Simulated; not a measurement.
Isoelectronic series with 28 electrons, each ion in its NIST ground configuration. All-electron calculation, Dirac Kohn-Sham, PBE, spin-unpolarised, spherical densities, finite nucleus; open shells fill j = l - 1/2 first; Fermi nuclear charge, rms radius of each element as measured or else 0.836 A^(1/3) + 0.57 fm. Program: a radial shooting solver on a logarithmic mesh with Libxc functionals. Total energies (hartree) and orbital eigenvalues (eV) (* marks an orbital that is empty in some or all of the ions):

ion    configuration  E (hartree)     4s1/2*      3d5/2      3d3/2      3p3/2
Ni      [Ar] 3d8 4s2  -1520.58007    -5.6411    -8.7598    -8.9989   -70.6219
As5+       [Ar] 3d10  -2254.70485   -70.0602  -106.9113  -107.6589  -199.0357
Sr10+      [Ar] 3d10  -3148.92093  -187.8568  -302.7308  -304.6355  -428.5063
Tc15+      [Ar] 3d10  -4205.38349  -352.3443  -577.8708  -581.8688  -738.3233
Cd20+      [Ar] 3d10  -5427.69171  -563.2801  -930.1459  -937.5729  -1126.725
I25+       [Ar] 3d10  -6820.40553  -821.3235  -1358.774  -1371.439  -1593.501
Ce30+      [Ar] 3d10   -8389.0531  -1127.605  -1863.426  -1883.687  -2138.971
Eu35+      [Ar] 3d10  -10140.2291  -1483.630  -2443.977  -2474.823  -2763.727
Er40+      [Ar] 3d10  -12081.8755  -1891.290  -3100.417  -3145.547  -3468.553
Ta45+      [Ar] 3d10  -14223.4576  -2352.890  -3832.804  -3896.722  -4254.387
Pt50+      [Ar] 3d10  -16576.3534  -2871.226  -4641.248  -4729.351  -5122.306
Bi55+      [Ar] 3d10  -19154.2736  -3449.683  -5525.895  -5644.571  -6073.518
Ra60+      [Ar] 3d10  -21973.6758  -4092.334  -6486.922  -6643.653  -7109.363
Np65+      [Ar] 3d10  -25056.0218  -4804.340  -7524.512  -7727.982  -8231.289
Cf70+      [Ar] 3d10  -28426.3424  -5591.809  -8638.877  -8899.089  -9440.890
Lr75+      [Ar] 3d10  -32117.4551  -6462.508  -9830.224  -10158.62  -10739.86
Hs80+      [Ar] 3d10  -36172.9915  -7426.473  -11098.74  -11508.31  -12129.98

Cost: 17 timed runs behind this needed 0.07 to 3.6 s of wall time each (median 0.07 s), on one thread of AMD EPYC 7R43. The hosts were shared with other jobs, which can slow a run.
